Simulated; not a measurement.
Species: S III. Configuration: [Ne] 3s2 3p2. All-electron calculation, non-relativistic Kohn-Sham, RPBE, spin-polarised, spherical densities, point nucleus; open shells are filled with parallel spins first. Program: a radial shooting solver on a logarithmic mesh with Libxc functionals.

X-ray form factor f0, the Fourier transform of the density (f0(0) = 14):

sin(theta)/lambda (1/angstrom)  f0 (electrons)
0.05                                    13.731
0.1                                     13.003
0.15                                    12.003
0.2                                     10.938
0.25                                     9.957
0.3                                      9.126
0.4                                      7.895
0.5                                      7.001
0.6                                      6.218
0.8                                      4.756
1                                        3.546
1.25                                     2.519
1.5                                      1.927
2                                        1.406

Time and hardware: the calculation behind this took 0.08 s on one thread (processor not recorded).
